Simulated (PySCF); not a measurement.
CH4, charge +1, doublet, geometry from GFN2-xTB (a state made from the parent by changing its charge; the spin is typed, not shown lowest); DF-MP2/def2-SVP run with PySCF.

Starting point, a job that works:

PySCF was given this input:
```python
from pyscf import gto, scf, mp

mol = gto.M(
    atom='''
C    -0.00000000    0.00000000   -0.00000000
H    -0.87365336   -0.16709520   -0.66617404
H     0.17676539    1.08184332   -0.18261405
H    -0.34635576   -0.53666404    0.90939994
H     1.04324373   -0.37808407   -0.06061185
''',
    basis='def2-svp',
    charge=1,
    spin=1,
    verbose=4,
)

mf = scf.UHF(mol)
mf = mf.density_fit(auxbasis='def2-universal-jkfit')
mf.kernel()

pt = mp.MP2(mf, frozen=1)
pt.kernel()
print('E(MP2) = %.10f' % pt.e_tot)
```

It converges to -39.85792 Eh.

Edit:
```diff
-pt = mp.MP2(mf, frozen=1)
-pt.kernel()
+pt = mp.MP2(mf)
+pt.kernel(1)
 print('E(MP2) = %.10f' % pt.e_tot)
```

Q: Predict the outcome of the edited job.

A: The core count was passed to kernel() in place of the constructor. The run ends without an error, but with the wrong result: -39.86117 Eh against -39.85792 Eh for the correct input (-2.04 kcal/mol). Signs: MP2 correlation energy -0.1372 Eh in place of -0.1340 Eh.

Edit:
```diff
-pt = mp.MP2(mf, frozen=1)
+pt = mp.MP2(mf, frozen=[1])
 pt.kernel()
```

Q: What does the program do after this edit?

A: The frozen orbitals were listed from 1, but PySCF counts from 0. The run ends without an error, but with the wrong result: -39.80835 Eh against -39.85792 Eh for the correct input (31.10 kcal/mol). Signs: MP2 correlation energy -0.0844 Eh in place of -0.1340 Eh.

Edit:
```diff
-pt = mp.MP2(mf, frozen=1)
+pt = mp.MP2(mf)
 pt.kernel()
+pt.frozen = 1
 print('E(MP2) = %.10f' % pt.e_tot)
```

Q: Predict the outcome of the edited job.

A: frozen was set behind kernel(). The run ends without an error, but with the wrong result: -39.86117 Eh against -39.85792 Eh for the correct input (-2.04 kcal/mol). Signs: MP2 correlation energy -0.1372 Eh in place of -0.1340 Eh.

Edit:
```diff
-pt = mp.MP2(mf, frozen=1)
+pt = mp.MP2(mf)
 pt.kernel()
```

Q: What does the program do after this edit?

A: frozen was left out, so core electrons are correlated in a valence basis. The run ends without an error, but with the wrong result: -39.86117 Eh against -39.85792 Eh for the correct input (-2.04 kcal/mol). Signs: MP2 correlation energy -0.1372 Eh in place of -0.1340 Eh.
